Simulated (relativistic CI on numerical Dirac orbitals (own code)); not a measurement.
# Mc45+: q coefficients and field-shift factors

Computed by Dirac-Coulomb-Breit CI, orbitals from a KLI potential per configuration, derivatives by finite differences, unscaled Slater integrals, QED left out (own radial code, finite nucleus).

Configuration list (outside the closed core [Kr] 4d10 4f14 5s2): 5p6 5d2, 5p6 5d 5f, 5p5 5d3, 5p6 5f2, 5p6 5d 6s, 5p6 5f 6s, 5p6 5d 6p. Double excitations out of closed p, d and f shells are left out; levels of such configurations are missing from the list, as are those of other unlisted configurations, and high levels can miss mixing partners.

With x = (α/α₀)² − 1 an excitation energy changes as ω = ω₀ + qx; K = 2q/ω₀ is the relative enhancement. Terms are leading LS components, so labels can repeat. The field-shift factor is F = δν/δ⟨r²⟩ for the transition from the lowest level.

Lowest level 5p6 5d2 3F_2.

```
        Level  ω₀ (cm⁻¹)  q (cm⁻¹)      K  F (GHz/fm²)
 5p6 5d2 3P_0      63125      4402  0.139          7.6
 5p6 5d2 3F_3     380882    399400    2.1          192
 5p6 5d2 3P_2     408597    398800   1.95          197
 5p6 5d2 3P_1     418969    400200   1.91          197
 5p6 5d2 1G_4     422863    400400   1.89          197
 5p6 5d2 3F_4     785009    798200   2.03          388
 5p6 5d2 1D_2     806343    799100   1.98          395
 5p6 5d2 1S_0     868336    797000   1.84          398
5p5 5d3 3D°_2    1422020    113900   0.16          375
5p5 5d3 5D°_1    1441754    123400  0.171          381
5p5 5d3 3P°_0    1446245    112600  0.156          377
5p5 5d3 3F°_3    1459941    112500  0.154          377
5p5 5d3 5F°_3    1768837    509200  0.576          565
```

At this charge energies of transitions that change n are usually good to better than 1 %, and those within a shell (Δn = 0) to a few per cent.
